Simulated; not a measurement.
The numbers below are computed, except where a source is named.
Removal energies from the flerovium ion Fl4+, [Rn] 5f14 6d10, by Delta-SCF beside the eigenvalue of the level emptied. Code: a radial shooting solver on a logarithmic mesh with Libxc functionals. Model: scalar-relativistic Kohn-Sham, BLYP, spin-polarised, spherical densities, finite nucleus; Fermi nuclear charge, rms radius of each element as measured or else 0.836 A^(1/3) + 0.57 fm. Open shells are filled with parallel spins first.

removed from               final configuration  Delta-SCF (eV)  -eigenvalue (eV)
6d                               [Rn] 5f14 6d9          62.646            55.795
6p                          [Hg] 5f14 6p5 6d10          125.37            117.24
5f                              [Rn] 5f13 6d10          149.81            138.34
6s            [Xe] 4f14 5d10 5f14 6s1 6p6 6d10          211.56            202.32

Cost: 5 timed runs behind this took 0.27 to 0.28 s of wall time each (median 0.27 s), on one thread (processor not recorded).
